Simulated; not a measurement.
All-electron atom: the plutonium ion Pu35+ in [Kr] 4d10 4f13.

Method: Dirac Kohn-Sham, relativistic LDA (MacDonald-Vosko exchange, VWN5 correlation), spin-unpolarised, spherical densities, finite nucleus; open shells fill j = l - 1/2 first; Fermi nuclear charge, rms radius 5.8948 fm; computed with a radial shooting solver on a logarithmic mesh with Libxc functionals.

Energy parts (hartree):
total: -28973.2470
kinetic: 35763.5157
electron-nucleus: -72542.5350
Hartree: 8170.6377
exchange-correlation: -364.8654

Orbitals (lengths in bohr, moments of r in powers of bohr; r(90%) holds 90 % of the orbital's charge):
[
 {"orbital": "1s1/2", "occ.": "2", "eigenvalue (hartree)": "-4485.960", "<r>": "0.01330", "r(90%)": "0.0247", "<1/r>": "126.5"},
 {"orbital": "2s1/2", "occ.": "2", "eigenvalue (hartree)": "-879.5060", "<r>": "0.05495", "r(90%)": "0.0871", "<1/r>": "32.17"},
 {"orbital": "2p1/2", "occ.": "2", "eigenvalue (hartree)": "-851.6066", "<r>": "0.04434", "r(90%)": "0.0752", "<1/r>": "32.14"},
 {"orbital": "2p3/2", "occ.": "4", "eigenvalue (hartree)": "-697.3674", "<r>": "0.05477", "r(90%)": "0.0890", "<1/r>": "23.30"},
 {"orbital": "3s1/2", "occ.": "2", "eigenvalue (hartree)": "-253.9475", "<r>": "0.1428", "r(90%)": "0.211", "<1/r>": "11.72"},
 {"orbital": "3p1/2", "occ.": "2", "eigenvalue (hartree)": "-241.0266", "<r>": "0.1338", "r(90%)": "0.203", "<1/r>": "11.64"},
 {"orbital": "3p3/2", "occ.": "4", "eigenvalue (hartree)": "-205.0726", "<r>": "0.1525", "r(90%)": "0.228", "<1/r>": "9.289"},
 {"orbital": "3d3/2", "occ.": "4", "eigenvalue (hartree)": "-184.4399", "<r>": "0.1311", "r(90%)": "0.204", "<1/r>": "9.201"},
 {"orbital": "3d5/2", "occ.": "6", "eigenvalue (hartree)": "-177.1579", "<r>": "0.1366", "r(90%)": "0.211", "<1/r>": "8.734"},
 {"orbital": "4s1/2", "occ.": "2", "eigenvalue (hartree)": "-94.08858", "<r>": "0.3060", "r(90%)": "0.438", "<1/r>": "5.108"},
 {"orbital": "4p1/2", "occ.": "2", "eigenvalue (hartree)": "-88.15624", "<r>": "0.3030", "r(90%)": "0.438", "<1/r>": "5.010"},
 {"orbital": "4p3/2", "occ.": "4", "eigenvalue (hartree)": "-78.29645", "<r>": "0.3372", "r(90%)": "0.485", "<1/r>": "4.208"},
 {"orbital": "4d3/2", "occ.": "4", "eigenvalue (hartree)": "-68.78752", "<r>": "0.3300", "r(90%)": "0.486", "<1/r>": "4.053"},
 {"orbital": "4d5/2", "occ.": "6", "eigenvalue (hartree)": "-66.92479", "<r>": "0.3397", "r(90%)": "0.499", "<1/r>": "3.893"},
 {"orbital": "4f5/2", "occ.": "6", "eigenvalue (hartree)": "-54.44229", "<r>": "0.3194", "r(90%)": "0.486", "<1/r>": "3.673"},
 {"orbital": "4f7/2", "occ.": "7", "eigenvalue (hartree)": "-53.92108", "<r>": "0.3238", "r(90%)": "0.492", "<1/r>": "3.614"}
]

The highest occupied level is 4f7/2 at -1467.3 eV. The electron density at the nucleus is 7.095e+06 e/bohr^3.

Cost: the calculation behind this needed 0.11 s of wall time on one thread (processor not recorded).
